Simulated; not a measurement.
Reactions of CH4GeSe (`[GeH3][CH]=[Se]`).

Isolated molecules relaxed with PBE0-D4/def2-TZVP; ΔE leaves out vibrations. CCSD(T)/CBS is the MP2 limit (def2-TZVPP, def2-QZVPP) plus CCSD(T) − MP2 in def2-TZVPP, frozen cores. This one scheme is used for every species. Functionals use def2-TZVPP. For Ge, Se outer-core shells are correlated without core-valence functions, which leaves a few kJ/mol of doubt a bond. Scalar relativity is left out up to krypton. One conformer a species, not always the lowest.

| reaction | B2PLYP (kJ/mol) | r2SCAN-D4 (kJ/mol) |
| --- | --- | --- |
| `[GeH3][CH]=[Se]` + `NB(O)Cl` → `NB(Cl)[O][GeH3]` + `C=[Se]` | -29 | -24 |
| `[GeH3][CH]=[Se]` + H–F → `[F][GeH3]` + `C=[Se]` | -71 | -67 |
| `[GeH3][CH]=[Se]` + `CC(F)Cl` → `C[C](F)(Cl)[GeH3]` + `C=[Se]` | 26 | 22 |
| `[GeH3][CH]=[Se]` + `[OH][Ge]([OH])([F])[Cl]` → `[OH][Ge]([F])([Cl])[GeH3]` + `OC=[Se]` | 10 | -4 |
| `[GeH3][CH]=[Se]` + H–F → `FC=[Se]` + GeH₄ | 33 | 21 |
| `[GeH3][CH]=[Se]` + `OCSC[SiH3]` → `OC[S][GeH3]` + `[SiH3]CC=[Se]` | -83 | -90 |
| `[GeH3][CH]=[Se]` + HCl → `ClC=[Se]` + GeH₄ | 27 | 17 |
| `[GeH3][CH]=[Se]` + `BNC` → `B[N](C)[GeH3]` + `C=[Se]` | -5 | -2 |
| `[GeH3][CH]=[Se]` + `[SiH3]C[O][ZnH]` → `[ZnH][O][GeH3]` + `[SiH3]CC=[Se]` | -154 | -151 |
| `[GeH3][CH]=[Se]` + `N=C=S` → `S=C=[N][GeH3]` + `C=[Se]` | -62 | -53 |

Task: Give the CCSD(T)/CBS values in the same order. (An estimate is asked.)

Result: Computed: -26, -56, 21, 22, 52, -78, 37, -8, -149, -59 kJ/mol.

Largest T1 diagnostic: 0.019, for `N=C=S`.

Wall-clock times of runs on species here (2 to 13 atoms): PBE0-D4/def2-TZVPP single point (24 runs), 0.15 to 8 s each on 2 to 4 threads; PBE0-D4/def2-TZVP vibrational analysis (19 runs), 1.2 s to 2.7 min each on 2 to 4 threads, plus one NVIDIA H100 GPU for 2 of the runs. They ran on various AMD EPYC, Arm Neoverse and Intel Xeon processors (where recorded). Some hosts and some GPUs were shared, and the program was a development build.
